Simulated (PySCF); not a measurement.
Spin states and ions at one geometry of [Ac(S2)]+

PySCF 2.14.0, RKS BP86, Ac Stuttgart RSC 1997 with ECP60, S def2-SVP; non-relativistic Hamiltonian with scalar-relativistic core potentials where named; density fitting; no spin-orbit coupling; singlets restricted, open shells unrestricted. The geometry is relaxed for charge +1, singlet, vacuum:

```xyz
3

Ac    0.0000    0.0000   -0.3947
S     1.0983    0.0000    1.9842
S    -1.0983    0.0000    1.9842
```

Energies count from the relaxed state; an electron taken off or put on is at rest in vacuum. Charges and spins are Mulliken's.

```json
{"state": "charge +1, singlet, vacuum", "energy (eV)": "0.00", "spin squared": "0.00", "charge on Ac1 (e)": "1.04", "spin on Ac1 (e)": "0.00", "dipole about the centre of mass (D)": "7.87"}
{"state": "charge +1, triplet, vacuum", "energy (eV)": "1.80", "spin squared": "2.00", "charge on Ac1 (e)": "0.79", "spin on Ac1 (e)": "1.05", "dipole about the centre of mass (D)": "3.23"}
{"state": "charge +2, doublet, vacuum", "energy (eV)": "12.45", "spin squared": "0.75", "charge on Ac1 (e)": "1.57", "spin on Ac1 (e)": "0.04", "dipole about the centre of mass (D)": "3.51"}
```

**Question.** What does the state charge 0, doublet, vacuum give?

**Answer.** energy (eV) -5.86, spin squared 0.75, charge on Ac1 (e) 0.26, spin on Ac1 (e) 1.04, dipole about the centre of mass (D) 6.22.

With an electron taken off (doublet) the charges change, summed by element, by Ac +0.53 e, S +0.47 e. The vertical ionisation energy is 12.45 eV, against −ε(HOMO) = 9.50 eV of the relaxed state. The level lies 3.0 eV too high, as is usual for semilocal functionals and global hybrids, which keep a self-interaction error.

With an electron put on (doublet) the charges change, summed by element, by Ac -0.78 e, S -0.22 e. The vertical electron affinity is 5.86 eV, against −ε(LUMO) = 7.77 eV of the relaxed state.

Open shells may have lower solutions than those found.

Time and hardware: 5 timed runs behind this (inputs of 3 atoms) took 4.6 to 30 s of wall time each (median 11 s), on 2 threads of AMD EPYC 9R45 (Zen 5). The hosts were shared, so the times are rough.
